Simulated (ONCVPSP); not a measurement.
**Np (Z = 93): one change to an ONCV potential, before and after**

* Element: neptunium
* Generator: ONCVPSP 4.0.1
* Type: optimised norm-conserving Vanderbilt (ONCV)
* Functional: BLYP
* Relativity: scalar-relativistic
* Frozen core: [Xe] 4f14 5d10
* Valence charge: 15
* Reference configuration: 5f3.5 6s2 6p6 6d1.5 7s2
* Partial waves: 6s+7s: rc 1.95 bohr, ncon 3, nbas 7, qcut 5 1/bohr, 2 projectors; 6p: rc 2.50 bohr, ncon 5, nbas 10, qcut 6 1/bohr, 2 projectors, debl 1 Ha; 6d: rc 3.10 bohr, ncon 4, nbas 9, qcut 6 1/bohr, 2 projectors, debl 2.1 Ha; 5f: rc 1.80 bohr, ncon 4, nbas 9, qcut 9.6 1/bohr, 2 projectors, debl 3.2 Ha
* Local potential: polynomial inside 1.70 bohr (lpopt 5, dvloc0 -1 Ha)
* Core correction: none

Change: s: ncon 5, nbas 9.

Cutoffs: the cutoffs (Ha) at which the residual kinetic energy of the hardest occupied pseudo-wave falls to 1 and 0.1 mHa per electron; they do not see the model core or the augmentation charge, which bear on the density cutoff. Errors are all-electron minus pseudo energies relative to the spin-unpolarised reference configuration.

**Question.** How do hardness, ghosts and transferability respond?

**Answer.** The potential gets harder (36 Ha and 40 Ha → 36 Ha and 54 Ha); of the 4 tests that both files solve, the error grows in 2 and shrinks in 0 by more than 15 % and 0.3 meV (median size 19.1 → 23.1 meV); neither file shows a bound ghost.

```tsv
quantity	base	changed
cutoff, loose	36 Ha	36 Ha
cutoff, tight	40 Ha	54 Ha
loose cutoff by channel	s 11 Ha, p 12 Ha, d 5.1 Ha, f 36 Ha	s 15 Ha, p 12 Ha, d 5.1 Ha, f 36 Ha
bound ghosts	none	none
GHOST(+) flags under 300 eV	s at 33.5 eV, p at 112.8 eV	s at 34.9 eV, p at 112.8 eV
error for 5f4 6s2 6p6 6d1 7s2, meV [ΔE -1.28 eV]	-20	-21
error for 5f4 6s2 6p6 6d1 7s1, meV [ΔE 5.46 eV]	-19	-22
error for 5f4 6s2 6p6 6d1 7s0, meV [ΔE 17.79 eV]	-19	-24
error for 5f3 6s2 6p6 6d1 7s2, meV [ΔE 8.07 eV]	+43	+40
s: phases at 1.97 bohr within 0.05 rad from the reference energy up to (Ha; the scan ends near 5)	1.1	1.2
p: phases at 2.54 bohr within 0.05 rad from the reference energy up to (Ha; the scan ends near 5)	3.8	3.8
d: phases at 3.15 bohr within 0.05 rad from the reference energy up to (Ha; the scan ends near 5)	3.9	3.9
f: phases at 1.83 bohr within 0.05 rad from the reference energy up to (Ha; the scan ends near 5)	to the end of the scan	to the end of the scan
```

The phases are scanned on a grid, which can step over a narrow ghost, so a range of agreement may be shorter than given.

Cost: of two timed runs behind this, the shorter took 7.1 s of wall time and the longer 7.7 s, on one thread (processor not recorded).
